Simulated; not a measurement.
Reaction (cleavage of the B–Si bond): `B[Si](F)(Cl)O[SiH3]` + `S[CH2][GeH3]` → `BS[CH2][GeH3]` + `F[SiH](Cl)O[SiH3]`

Computed with an electronic-structure code on PBE0-D4/def2-TZVP structures; ΔE is electronic, products minus reactants. CBS: MP2 limit from def2 TZ/QZ plus the TZ coupled-cluster correction, frozen cores. DFT in def2-TZVPP. For Ge outer-core shells are correlated without core-valence functions, which leaves a few kJ/mol of doubt a bond. Scalar relativity is left out up to krypton. Each species was taken in one conformer, which may not be the lowest.

Task: Is it downhill or uphill in electronic energy at CCSD(T)/CBS, and by how much? (An estimate is asked.)

Result: Computed: Downhill: ΔE = -133.6 kJ/mol.

Task: What do these levels give: ωB97M-V, HF/def2-TZVPP, CCSD(T)/def2-TZVPP, SCS-MP2/def2-QZVPP, HF/CBS(def2), MP2/CBS(def2)? (An estimate is asked.)

Result: Computed: ωB97M-V -134.3, HF/def2-TZVPP -121.0, CCSD(T)/def2-TZVPP -133.8, SCS-MP2/def2-QZVPP -136.1, HF/CBS(def2) -121.0, MP2/CBS(def2) -142.2 kJ/mol.

Largest T1 diagnostic among the species: 0.013.

In def2-TZVPP, CCSD(T) changes the Hartree–Fock value by −12.8 kJ/mol (the triples alone add −4.1 kJ/mol) and MP2 changes it by −21.4 kJ/mol.

Wall-clock times of runs on species here (9 to 11 atoms): PBE0-D4/def2-TZVPP single point (4 runs), 2.8 to 5.5 s each; CCSD(T)/def2-TZVPP single point (4 runs), 2 to 5.9 min each. They ran on 2 to 4 threads of various AMD EPYC and Arm Neoverse processors. The hosts were shared with other jobs. The program was a development build.
